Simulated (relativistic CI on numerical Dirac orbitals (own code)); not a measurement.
Line list: Electric-dipole lines, Rf³⁴⁺

These numbers are calculated, not measured: Dirac-Coulomb-Breit CI, KLI orbitals optimised for each configuration, model QED (radiative potential, 1s self-energy scaled to tabulated hydrogen-like ionisation energies), unscaled Slater integrals (own radial code, finite nucleus).

CI space (outside the closed core [Kr] 4d10 4f14): 5s2.5p6.5d2, 5s2.5p6.5d.5f, 5s2.5p5.5d3, 5s2.5p6.5d.5g, 5s2.5p6.5d.6s, 5s2.5p5.5d2.5f, 5s.5p6.5d3, 5s2.5p6.5f.6s, 5s2.5p6.5d.6p, 5s2.5p5.5d2.5g, 5s.5p6.5d2.5f, 5s2.5p6.5f.5g, 5s2.5p6.6s.6p, 5s2.5p6.5d.6d, 5s2.5p5.5d2.6s, 5s.5p6.5d2.5g, 5s2.5p6.5g.6p, 5s2.5p6.5d.6f, 5s2.5p5.5d2.6p, 5s2.5p6.5d.7s, 5s2.5p6.5f2, 5s2.5p5.5f3, 5s2.5p6.5g2, 5s2.5p5.5f.5g2, 5s2.5p6.6s2, 5s2.5p5.5f.6s2, 5p6.5d4, 5p5.5d5, 5p5.5d4.5f, 5s2.5p6.5f.6p, 5s2.5p5.5f2.6p, 5s2.5p6.5g.6s, 5s2.5p5.5f.5g.6s, 5s2.5p6.6p2, 5s2.5p5.5f.6p2. Double excitations out of closed p, d and f shells are left out; levels of such configurations are missing from the list, as are those of other unlisted configurations, and high levels can miss mixing partners. These lack a partner that the ground configuration has and come out too high: 5s2.5p5.5d2.5g, 5s.5p6.5d2.5f, 5s2.5p5.5d2.6s, 5s.5p6.5d2.5g, 5s2.5p5.5d2.6p.

```tsv
λ vac (Å)	Lower	Upper	A (s⁻¹)	gf	Branching (%)
31.421	5s2.5p6.5d2 3F_2 [1]	5s2.5p5.5d2.6s 3G°_3 [371]	2.86e+12	2.96e+00	99.0
39.489	5s2.5p6.5d2 3F_2 [1]	5s2.5p5.5d3 3D°_1 [109]	6.04e+12	4.24e+00	69.8
39.565	5s2.5p6.5d2 3F_3 [3]	5s2.5p5.5d3 1G°_4 [125]	1.64e+12	3.46e+00	21.6
39.890	5s2.5p6.5d2 3P_2 [4]	5s2.5p5.5d3 3S°_1 [128]	5.32e+12	3.81e+00	70.6
40.024	5s2.5p6.5d2 3F_3 [3]	5s2.5p5.5d3 3D°_3 [121]	2.18e+12	3.67e+00	45.4
40.061	5s2.5p6.5d2 1G_4 [6]	5s2.5p5.5d3 1F°_3 [127]	4.26e+12	7.18e+00	66.9
40.085	5s2.5p6.5d2 1G_4 [6]	5s2.5p5.5d3 1G°_4 [125]	5.95e+12	1.29e+01	78.4
40.156	5s2.5p6.5d2 3P_1 [5]	5s2.5p5.5d3 3D°_2 [124]	3.79e+12	4.58e+00	63.1
40.292	5s2.5p6.5d2 1D_2 [8]	5s2.5p5.5d3 3D°_3 [190]	3.75e+12	6.38e+00	76.7
40.310	5s2.5p6.5d2 1D_2 [8]	5s2.5p5.5d3 3P°_2 [189]	4.50e+12	5.48e+00	98.9
40.315	5s2.5p6.5d2 3F_3 [3]	5s2.5p5.5d3 3D°_2 [118]	4.01e+12	4.89e+00	78.0
40.374	5s2.5p6.5d2 3F_4 [7]	5s2.5p5.5d3 3G°_5 [177]	5.13e+12	1.38e+01	99.5
40.377	5s2.5p6.5d2 3F_4 [7]	5s2.5p5.5d3 3D°_3 [176]	3.61e+12	6.17e+00	72.6
40.403	5s2.5p6.5d2 3P_2 [4]	5s2.5p5.5d3 3D°_3 [121]	1.86e+12	3.19e+00	38.8
40.498	5s2.5p6.5d2 3F_4 [7]	5s2.5p5.5d3 3F°_4 [174]	4.95e+12	1.10e+01	99.8
41.160	5s2.5p6.5d2 3F_2 [1]	5s2.5p5.5d3 3F°_2 [108]	5.03e+12	6.39e+00	99.8
41.831	5s2.5p6.5d2 3F_3 [3]	5s2.5p5.5d3 3H°_4 [114]	1.32e+12	3.12e+00	84.3
42.301	5s2.5p6.5d2 1G_4 [6]	5s2.5p5.5d3 3I°_5 [115]	1.58e+12	4.67e+00	99.7
55.778	5s2.5p6.5d2 3F_2 [1]	5s2.5p6.5d.5f 3G°_3 [80]	2.89e+12	9.43e+00	81.3
56.556	5s2.5p6.5d2 3F_2 [1]	5s2.5p5.5d3 3F°_3 [78]	1.25e+12	4.21e+00	58.2
56.799	5s2.5p5.5d3 3G°_5 [19]	5s2.5p5.5d2.5f 3H_6 [314]	1.07e+12	6.73e+00	46.0
56.965	5s2.5p6.5d2 3F_3 [3]	5s2.5p6.5d.5f 3D°_3 [93]	7.34e+11	2.50e+00	30.6
57.009	5s2.5p5.5d3 3H°_6 [23]	5s2.5p5.5d2.5f 3I_7 [313]	1.20e+12	8.79e+00	76.5
57.127	5s2.5p5.5d3 3H°_6 [23]	5s2.5p5.5d2.5f 3I_7 [312]	1.22e+12	8.97e+00	78.1
57.187	5s2.5p5.5d3 3G°_5 [28]	5s2.5p5.5d2.5f 1I_6 [343]	2.38e+12	1.52e+01	85.6
57.422	5s2.5p6.5d2 3P_0 [2]	5s2.5p6.5d.5f 3D°_1 [81]	2.39e+12	3.54e+00	79.7
57.429	5s2.5p6.5d2 3F_3 [3]	5s2.5p6.5d.5f 3G°_4 [91]	2.26e+12	1.01e+01	68.9
57.736	5s2.5p6.5d2 3P_2 [4]	5s2.5p6.5d.5f 3D°_3 [93]	8.50e+11	2.98e+00	35.5
57.884	5s2.5p6.5d2 1G_4 [6]	5s2.5p6.5d.5f 3G°_5 [94]	2.70e+12	1.49e+01	92.2
57.931	5s2.5p6.5d2 3P_2 [4]	5s2.5p6.5d.5f 3D°_2 [92]	1.74e+12	4.38e+00	60.1
58.287	5s2.5p5.5d3 3F°_3 [13]	5s2.5p5.5d2.5f 3G_4 [172]	2.39e+12	1.10e+01	95.7
58.499	5s2.5p5.5d3 3D°_2 [10]	5s2.5p5.5d2.5f 3F_3 [161]	1.48e+12	5.32e+00	78.5
58.530	5s2.5p6.5d2 1G_4 [6]	5s2.5p6.5d.5f 3G°_4 [91]	9.24e+11	4.27e+00	28.2
58.679	5s2.5p6.5d2 3P_2 [4]	5s2.5p5.5d3 3D°_3 [89]	9.26e+11	3.35e+00	38.1
59.726	5s2.5p6.5d2 3F_2 [1]	5s2.5p6.5d.5f 3F°_2 [65]	1.23e+12	3.29e+00	84.0
62.574	5s2.5p6.5d2 3F_4 [7]	5s2.5p6.5d.5f 1H°_5 [100]	1.77e+12	1.14e+01	79.6
63.380	5s2.5p6.5d2 1D_2 [8]	5s2.5p6.5d.5f 1F°_3 [99]	1.99e+12	8.41e+00	98.2
63.849	5s2.5p6.5d2 1D_2 [8]	5s2.5p6.5d.5f 3P°_2 [98]	1.64e+12	5.00e+00	92.9
64.070	5s2.5p6.5d2 3F_4 [7]	5s2.5p6.5d.5f 3F°_4 [96]	1.91e+12	1.06e+01	92.4
64.458	5s2.5p6.5d2 3F_3 [3]	5s2.5p6.5d.5f 1G°_4 [74]	5.71e+11	3.20e+00	39.2
65.772	5s2.5p6.5d2 3F_3 [3]	5s2.5p5.5d3 3D°_2 [69]	8.36e+11	2.71e+00	55.6
65.850	5s2.5p6.5d2 1G_4 [6]	5s2.5p6.5d.5f 1G°_4 [74]	8.86e+11	5.18e+00	60.8
66.220	5s2.5p6.5d2 3F_4 [7]	5s2.5p5.5d3 3D°_3 [89]	8.77e+11	4.03e+00	36.1
66.395	5s2.5p6.5d2 1G_4 [6]	5s2.5p5.5d3 1F°_3 [73]	8.69e+11	4.02e+00	72.1
68.705	5s2.5p6.5d2 3F_2 [1]	5s2.5p5.5d3 3F°_2 [33]	6.12e+11	2.16e+00	99.2
```

Terms are leading LS components. Brackets give the number of a level in order of energy, since labels repeat. The list gives strong lines, with weight on those to low levels, without lines whose two gauges differ by over a factor of 2.5, among the lowest 400 of 6593 levels, so that lines to higher ones, which can be the strongest, are missing. Levels whose partners in the same complex of configurations lie outside the list can be far off, and so can their lines. Rates are taken at the computed energies, electric ones in the length gauge.

At this charge energies of transitions that change n are usually good to better than 1 %, and those within a shell (Δn = 0) to a few per cent. Terms inside the open d or f shell come out 10 to 20 % too wide with unscaled integrals.

LS names give the leading component of a level, which can be under half, so a name can repeat, a term be missing and a line seem to break the LS rules.

The run behind this took 10 s of wall time on one thread of Intel Xeon Platinum 8375C (Ice Lake). The host was shared with other jobs.
